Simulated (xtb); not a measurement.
xtb input (GFN1-xTB):

```bash
xtb mol.xyz --gfn 1 --sp --chrg 0 --uhf 0
```
mol.xyz:
```
3

Ge    -0.00240866    -0.00173413     1.02787132
Br     1.02520451    -1.51961699    -0.47004929
Br    -1.02300231     1.52120248    -0.46971877
```

Output:

```
           -------------------------------------------------
          |                Calculation Setup                |
           -------------------------------------------------

           -------------------------------------------------
          |                 G F N 1 - x T B                 |
           -------------------------------------------------

        Reference                      10.1021/acs.jctc.7b00118
      * Hamiltonian:
        H0-scaling (s, p, d)           1.850000    2.250000    2.000000
        zeta-weighting                 0.000000
      * Dispersion:
        s8                             2.400000
        a1                             0.630000
        a2                             5.000000
        s9                             0.000000
      * Repulsion:
        kExp                           1.500000
        rExp                           1.000000
      * Coulomb:
        alpha                          2.000000
        third order                    atomic
        anisotropic                    false
      * Halogen bond correction:
        rad-scale                      1.300000
        damping                        0.440000

          ...................................................
          :                      SETUP                      :
          :.................................................:
          :  # basis functions                  30          :
          :  # atomic orbitals                  27          :
          :  # shells                            9          :
          :  # electrons                        18          :
          :  # halogen bonds                     0          :
          :  max. iterations                   250          :
          :  Hamiltonian                  GFN1-xTB          :
          :  restarted?                      false          :
          :  GBSA solvation                  false          :
          :  PC potential                    false          :
          :  electronic temp.          300.0000000     K    :
          :  accuracy                    1.0000000          :
          :  -> integral cutoff          0.2500000E+02      :
          :  -> integral neglect         0.1000000E-07      :
          :  -> SCF convergence          0.1000000E-05 Eh   :
          :  -> wf. convergence          0.2000000E-04 e    :
          :  Broyden damping             0.4000000          :
          :  net charge                          0          :
          :  unpaired electrons                  0          :
          ...................................................

 iter      E             dE          RMSdq      gap      omega  full diag
   1     -9.1223273 -0.912233E+01  0.741E+00    2.13       0.0  T
   2     -8.8088605  0.313467E+00  0.907E+00    1.21       1.0  T
   3     -9.4617038 -0.652843E+00  0.325E+00    2.34       1.0  T
   4     -9.5065969 -0.448930E-01  0.104E+00    2.19       1.0  T
   5     -9.5118229 -0.522609E-02  0.339E-01    2.23       1.0  T
   6     -9.5122647 -0.441717E-03  0.944E-02    2.24       1.0  T
   7     -9.5123038 -0.391694E-04  0.534E-03    2.24      10.8  T
   8     -9.5123040 -0.147371E-06  0.180E-03    2.24      32.1  T
   9     -9.5123040 -0.144995E-07  0.274E-04    2.24     210.9  T
  10     -9.5123040 -0.193237E-09  0.120E-04    2.24     479.9  T
  11     -9.5123040 -0.649489E-10  0.989E-06    2.24    5839.0  T

   *** convergence criteria satisfied after 11 iterations ***

         #    Occupation            Energy/Eh            Energy/eV
      -------------------------------------------------------------
         1        2.0000           -0.6637603             -18.0618
       ...           ...                  ...                  ...
         3        2.0000           -0.4938138             -13.4374
         4        2.0000           -0.4342267             -11.8159
         5        2.0000           -0.4207786             -11.4500
         6        2.0000           -0.4171569             -11.3514
         7        2.0000           -0.4079053             -11.0997
         8        2.0000           -0.3967053             -10.7949
         9        2.0000           -0.3605557              -9.8112 (HOMO)
        10                         -0.2781177              -7.5680 (LUMO)
        11                         -0.1777401              -4.8366
        12                         -0.1690586              -4.6003
        13                         -0.0779738              -2.1218
        14                         -0.0776435              -2.1128
       ...                                ...                  ...
        27                          0.2500971               6.8055
      -------------------------------------------------------------
                  HL-Gap            0.0824380 Eh            2.2433 eV
             Fermi-level           -0.3193367 Eh           -8.6896 eV

 SCC (total)                   0 d,  0 h,  0 min,  0.005 sec
 SCC setup                      ...        0 min,  0.000 sec (  1.544%)
 Dispersion                     ...        0 min,  0.000 sec (  0.814%)
 classical contributions        ...        0 min,  0.000 sec (  0.411%)
 integral evaluation            ...        0 min,  0.001 sec ( 26.038%)
 iterations                     ...        0 min,  0.002 sec ( 35.874%)
 molecular gradient             ...        0 min,  0.002 sec ( 32.776%)
 printout                       ...        0 min,  0.000 sec (  2.203%)

         :::::::::::::::::::::::::::::::::::::::::::::::::::::
         ::                     SUMMARY                     ::
         :::::::::::::::::::::::::::::::::::::::::::::::::::::
         :: total energy              -9.502214787842 Eh    ::
         :: gradient norm              0.018381001398 Eh/a0 ::
         :: HOMO-LUMO gap              2.243252204065 eV    ::
         ::.................................................::
         :: SCC energy                -9.512303994526 Eh    ::
         :: -> electrostatic           0.010135583241 Eh    ::
         :: repulsion energy           0.011331359191 Eh    ::
         :: dispersion energy         -0.001242152506 Eh    ::
         :: halogen bond corr.         0.000000000000 Eh    ::
         :: add. restraining           0.000000000000 Eh    ::
         :: total charge              -0.000000000000 e     ::
         :::::::::::::::::::::::::::::::::::::::::::::::::::::

           -------------------------------------------------
          |                Property Printout                |
           -------------------------------------------------

    * Orbital Energies and Occupations

         #    Occupation            Energy/Eh            Energy/eV
      -------------------------------------------------------------
         1        2.0000           -0.6637603             -18.0618
         2        2.0000           -0.6631027             -18.0439
         3        2.0000           -0.4938138             -13.4374
         4        2.0000           -0.4342267             -11.8159
         5        2.0000           -0.4207786             -11.4500
         6        2.0000           -0.4171569             -11.3514
         7        2.0000           -0.4079053             -11.0997
         8        2.0000           -0.3967053             -10.7949
         9        2.0000           -0.3605557              -9.8112 (HOMO)
        10                         -0.2781177              -7.5680 (LUMO)
        11                         -0.1777401              -4.8366
        12                         -0.1690586              -4.6003
        13                         -0.0779738              -2.1218
        14                         -0.0776435              -2.1128
        15                         -0.0681618              -1.8548
Note: The following floating-point exceptions are signalling: IEEE_DENORMAL
normal termination of xtb
        16                         -0.0516260              -1.4048
        17                         -0.0463429              -1.2611
        18                         -0.0436151              -1.1868
        19                         -0.0309922              -0.8433
        20                         -0.0256164              -0.6971
       ...                                ...                  ...
        27                          0.2500971               6.8055
      -------------------------------------------------------------
                  HL-Gap            0.0824380 Eh            2.2433 eV
             Fermi-level           -0.3193367 Eh           -8.6896 eV

  Mulliken/CM5 charges         n(s)   n(p)   n(d)
     1Ge    0.30063  0.25150   1.757  1.543  0.400
     2Br   -0.15032 -0.12575   1.964  5.175  0.011
     3Br   -0.15032 -0.12575   1.964  5.175  0.011

Wiberg/Mayer (AO) data.
largest (>0.10) Wiberg bond orders for each atom

 ---------------------------------------------------------------------------
     #   Z sym  total        # sym  WBO       # sym  WBO       # sym  WBO
 ---------------------------------------------------------------------------
     1  32 Ge   2.764 --     2 Br   1.382     3 Br   1.382
     2  35 Br   1.420 --     1 Ge   1.382
     3  35 Br   1.420 --     1 Ge   1.382
 ---------------------------------------------------------------------------

Topologies differ in total number of bonds
Writing topology from bond orders to xtbtopo.mol

 dipole moment from electron density (au)
     X       Y       Z
  -0.0024  -0.0017   1.0165  total (Debye):    2.584

           -------------------------------------------------
          | TOTAL ENERGY               -9.502214787842 Eh   |
          | GRADIENT NORM               0.018381001398 Eh/α |
          | HOMO-LUMO GAP               2.243252204065 eV   |
           -------------------------------------------------

------------------------------------------------------------------------
------------------------------------------------------------------------
 total:
 SCF:
```
